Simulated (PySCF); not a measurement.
Problem. Give a PBE0-D3(BJ)/def2-TZVP geometry of `F[B-](F)(F)F`. (Charge -1.)

Solution. 
```
atom  x, y, z in Å
F1    -0.608    0.760    0.880
B2     0.205   -0.047    0.068
F3     1.019   -0.857    0.877
F4    -0.603   -0.860   -0.744
F5     1.014    0.767   -0.743
```

Orientation and origin are arbitrary. Atoms count from 1 in this order. B2 (four-coordinate boron) is tetrahedral (all angles 109.5°). All 4 B–F bonds measure 1.405 Å.

Bonds between heavy atoms (Å): F1–B2 1.405, B2–F3 1.405, B2–F4 1.405, B2–F5 1.405.

Method: PySCF 2.14.0, PBE0-D3(BJ)/def2-TZVP geometry optimisation, gas phase.

Point group: Td (every atom within 0.08 Å of its image). Whether it is a minimum is left open (no frequencies). Isolated species at its PBE0-D3(BJ)/def2-TZVP geometry, gas phase.

---

Task: Write Cartesian coordinates for `[C](#C)[GeH3]` as optimised with PBE0-D3(BJ)/def2-SVP.

Result: 
```xyz
7
C2H4Ge angstrom
C      1.940    0.458    0.413
C      0.767    0.190    0.239
Ge    -1.062   -0.249   -0.039
H      2.976    0.700    0.567
H     -1.440    0.097   -1.486
H     -1.253   -1.751    0.212
H     -1.922    0.565    0.939
```

Orientation and origin are arbitrary. Atoms count from 1 in this order. Ge3 (germanium bonded to C and 3 H) is tetrahedral (angles from 108.8° to 110.1°).

Bonds between heavy atoms (Å): C1≡C2 1.216, C2–Ge3 1.901.

Method: PBE0-D3(BJ)/def2-SVP geometry optimisation, gas phase (PySCF).

Point group: C3v (tolerance 0.08 Å). PBE0-D3(BJ)/def2-SVP frequencies: not computed here.

The run took 8.4 s wall on an Arm Neoverse V1 with one thread, on a shared host. This is the geometry optimisation.

---

Q: Write Cartesian coordinates for InChI=1S/C2H2ClF/c1-2(3)4/h1H2 as optimised with PBE0-D3(BJ)/def2-TZVP.

A: 
```
atom  x, y, z in Å
C1    -0.6787   -0.2349    0.2527
C2     0.5072    0.1953   -0.1284
F3     1.2839    0.9347    0.6484
Cl4    1.2340   -0.1097   -1.6445
H5    -1.2821   -0.8343   -0.4103
H6    -1.0439    0.0194    1.2383
```

Any rigid rotation of these coordinates is as good. Atoms count from 1 in this order. The 4 heavy atoms lie in one plane (0.000 Å rms).

Bonds between heavy atoms (Å): C1=C2 1.318, C2–F3 1.324, C2–Cl4 1.709.

The calculation used PBE0-D3(BJ)/def2-TZVP geometry optimisation, gas phase (PySCF).

Point group: Cs (tolerance 0.08 Å). PBE0-D3(BJ)/def2-TZVP frequencies: not computed here.
